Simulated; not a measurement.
Ideal-gas functions of F2GeH (`[F][GeH][F]`) radical at 600 K and 1 bar, from a frequency run at PBE0-D4/def2-TZVP.

Molar mass 111.61 g/mol, point group Cs (symmetry number 1), electronic degeneracy 2, moments of inertia 31.599, 72.465, 100.436 u Å². Harmonic wavenumbers (cm⁻¹, unscaled): 232, 627, 631, 706, 709, 1970.

Use S(trans) = R[1.5 ln M + 2.5 ln T − 1.1517]; rotational temperatures θ = 24.2544 K / I; S(rot) = R[ln(√π/σ · √(T³/θAθBθC)) + 1.5]; for each mode x = 1.438777 ν̃/T, S = R[x/(eˣ − 1) − ln(1 − e⁻ˣ)] and H = RT x/(eˣ − 1); 1 cm⁻¹ = 0.0119627 kJ/mol; R = 8.31446 J/(mol·K).

Problem. By hand: the entropy, in J/(mol·K).

Solution. Translation 182.2. Rotation: θ = 0.7676, 0.3347, 0.2415 K, giving 108.6. Vibration, mode by mode: 13.30, 5.67, 5.62, 4.86, 4.84, 0.43, in all 34.7. Electronic 5.8. Sum 331.3 J/(mol·K).

Problem. By hand: H − E and G − E in kJ/mol, counted from the electronic energy.

Solution. Zero-point energy ½ × 4875 × 0.0119627 = 29.2; thermal vibration 12.0; translation, rotation and pV give 4 RT = 20.0. H − E = 61.2 kJ/mol, and G − E = 61.2 − 600 × 331.3/1000 = -137.6 kJ/mol.

Vibration gives 10 % of the entropy.

Wall times of runs on this molecule (4 atoms): PBE0-D4/def2-TZVP relaxation, 27 s; PBE0-D4/def2-TZVP vibrational analysis, 64 s. They ran on 2 threads (processor not recorded). The program was a development build.
